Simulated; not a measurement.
Neutral copernicium inside a hard spherical wall (all orbitals vanish at R), configuration held at [Rn] 5f14 6d10 7s2 and not refilled when levels cross. Method: scalar-relativistic Kohn-Sham, PBEsol, spin-polarised, spherical densities, finite nucleus; Fermi nuclear charge, rms radius 6.07 fm (estimated from 0.836 A^(1/3) + 0.57 fm); computed with a radial shooting solver on a logarithmic mesh with Libxc functionals. Eigenvalues in eV for spin up, with the zero of energy where the potential of the charges vanishes at infinity; a dash marks a level that is unbound or too diffuse for the functional's potential to be trusted. A positive occupied level is held by the wall or, in an anion where self-interaction has pushed it up, behind a barrier. The pressure on the wall is -dE/dV.

| R (bohr) | E (hartree) | kinetic (hartree) | e(5f) | e(6p) | e(7s) | e(6d) | e(7p, empty) | e(7d, empty) | pressure (GPa) |
|---|---|---|---|---|---|---|---|---|---|
| free | -46898.6863 | 62046.383 | -72.523 | -61.209 | -9.318 | -8.125 | - | - | 0 |
| 20 | -46898.6863 | 62046.383 | -72.523 | -61.209 | -9.318 | -8.125 | - | - | < 0.0001 |
| 12 | -46898.6863 | 62046.383 | -72.523 | -61.209 | -9.318 | -8.125 | -0.737 | 2.302 | < 0.0001 |
| 8 | -46898.6858 | 62046.390 | -72.491 | -61.178 | -9.292 | -8.096 | -0.328 | 5.059 | 0.0299 |
| 7 | -46898.6837 | 62046.413 | -72.400 | -61.090 | -9.216 | -8.016 | 0.110 | 6.868 | 0.196 |
| 5 | -46898.6205 | 62046.917 | -70.963 | -59.721 | -7.937 | -6.786 | 3.553 | 16.260 | 10.2 |
| 3.5 | -46897.8069 | 62051.515 | -62.660 | -52.232 | 0.796 | 0.320 | 19.548 | 46.034 | 308 |
| 3 | -46896.4153 | 62058.282 | -54.216 | -44.980 | 11.654 | 8.013 | 37.388 | 73.700 | 1160 |
| 2.5 | -46892.2802 | 62076.942 | -37.782 | -31.081 | 37.743 | 24.578 | 77.284 | 128.94 | 5260 |
| 2 | -46877.7456 | 62138.046 | -2.757 | 0.955 | 110.66 | 66.488 | 178.10 | 254.91 | 31400 |
| 1.5 | -46811.7658 | 62389.677 | 86.443 | 106.27 | 357.63 | 205.48 | 484.61 | 606.20 | 286000 |

Time and hardware: 11 timed runs behind this took 0.34 to 0.42 s of wall time each (median 0.39 s), on one thread (processor not recorded).
